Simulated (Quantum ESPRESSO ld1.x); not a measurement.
Ionisation ladder of fermium, from Fm III to Fm VII. Each ion is in the ground configuration listed by NIST, and IE = E(next ion) - E(this ion). All-electron calculation, non-relativistic Kohn-Sham, LDA (Slater exchange, Perdew-Zunger correlation), spin-unpolarised, spherical densities, point nucleus; relativity is left out, which matters for an element this heavy. Program: ld1.x of Quantum ESPRESSO 7.5.

[
 {"species": "Fm III", "configuration": "[Rn] 5f12", "E (hartree)": "-31276.0169", "IE, Delta-SCF (eV)": "35.210", "-e(HOMO) (eV)": "27.128", "HOMO": "5f", "<r> HOMO (bohr)": "1.02", "IE, NIST (eV)": "23.2", "kind": "semi-emp.", "error (eV)": "+12.010"},
 {"species": "Fm IV", "configuration": "[Rn] 5f11", "E (hartree)": "-31274.7230", "IE, Delta-SCF (eV)": "52.292", "-e(HOMO) (eV)": "43.530", "HOMO": "5f", "<r> HOMO (bohr)": "0.988", "IE, NIST (eV)": "39.3", "kind": "semi-emp.", "error (eV)": "+12.992"},
 {"species": "Fm V", "configuration": "[Rn] 5f10", "E (hartree)": "-31272.8013", "IE, Delta-SCF (eV)": "70.613", "-e(HOMO) (eV)": "61.259", "HOMO": "5f", "<r> HOMO (bohr)": "0.960", "IE, NIST (eV)": "55", "kind": "theory", "error (eV)": "+15.613"},
 {"species": "Fm VI", "configuration": "[Rn] 5f9", "E (hartree)": "-31270.2063", "IE, Delta-SCF (eV)": "90.032", "-e(HOMO) (eV)": "78.887", "HOMO": "6p", "<r> HOMO (bohr)": "1.54", "IE, NIST (eV)": "74", "kind": "theory", "error (eV)": "+16.032"},
 {"species": "Fm VII", "configuration": "[Rn] 5f8", "E (hartree)": "-31266.8977", "IE, Delta-SCF (eV)": "110.45", "-e(HOMO) (eV)": "94.710", "HOMO": "6p", "<r> HOMO (bohr)": "1.50", "IE, NIST (eV)": "93", "kind": "theory", "error (eV)": "+17.4"}
]

Reference values: NIST Atomic Spectra Database (exp. = measured, semi-emp. = semi-empirical, theory = theoretical value adopted there). The ionisation energy per charge of the ion left behind rises most, in proportion, at Fm IV ([Rn] 5f11), from 11.737 to 13.073 eV. Relativity is left out here, which matters for elements this heavy. Spin polarisation and multiplet splitting are left out, so open shells lie too high by an amount that depends on their filling.

Beside tabulated values, note that spin-unpolarised runs miss the spin-polarisation part of the exchange energy of open shells.

Run times: 6 timed runs behind this needed 0.61 to 0.68 s of wall time each (median 0.63 s), on one thread (processor not recorded).
